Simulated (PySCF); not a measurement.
These compounds are isomers of formula C6H12SSi2.

A. `C=C(C)CC#C[SiH2]S[SiH3]`
B. SMILES C=C(C)[Si@@H](C#C[SiH3])SC
C. `C#C[Si@@H](S[SiH3])C1CCC1`

Spectrum 1. ¹³C{¹H} NMR (computed): δ 106.3 (CH), 86.0 (C), 24.2 (CH2), 23.8 (CH2), 23.1 (CH), 22.2 (CH2).

Spectrum 2. ¹³C{¹H} NMR (computed): δ 149.8 (C), 122.0 (CH2), 121.9 (C), 83.4 (C), 32.3 (CH2), 23.7 (CH3).

Spectrum 3. ¹³C{¹H} NMR (computed): δ 146.6 (C), 141.4 (CH2), 118.3 (C), 114.1 (C), 23.3 (CH3), 12.3 (CH3).

- geometry from PBE0-D3(BJ)/def2-SVP
- σ from GIAO-PBE0/pcSseg-1
- run in PySCF 2.14.0 with density-fitted response routines
- fast rotation and ring inversion assumed for equivalent nuclei, no solvent, relativity neglected, one computed conformer

Shifts are taken against calculated references (same method and geometry level): ¹³C (σref 184.41) vs TMS. Shifts are as computed. Against solution values, carbons near 30 ppm lie about +2 ppm off and those near 130 ppm about +5 ppm. Of 1313 compounds with measured shifts, 239 miss one by over three times the rms of a fit or turn the order of signals round; such compounds aren't used in these exercises.

Problem. Which spectrum belongs to which compound?

Solution. 1–C, 2–A, 3–B.

- Spectrum 1 (C): 6 ¹³C signals; δC 86.0 is an alkyne carbon; δC 24.2 is an sp3 CH2 in a ring.
- Spectrum 2 (A): 6 ¹³C signals; δC 149.8 is a fully substituted alkene carbon; δC 122.0 is a terminal =CH2 carbon.
- Spectrum 3 (B): 6 ¹³C signals; δC 146.6 is a fully substituted alkene carbon; δC 141.4 is a terminal =CH2 carbon.

Time and hardware: 3 timed runs behind this (PBE0/pcSseg-1 NMR shielding; inputs of 21 atoms) needed 50 to 99 s of wall time each, on one thread of Arm Neoverse N1 or Arm Neoverse V2. The hosts were shared with other jobs.
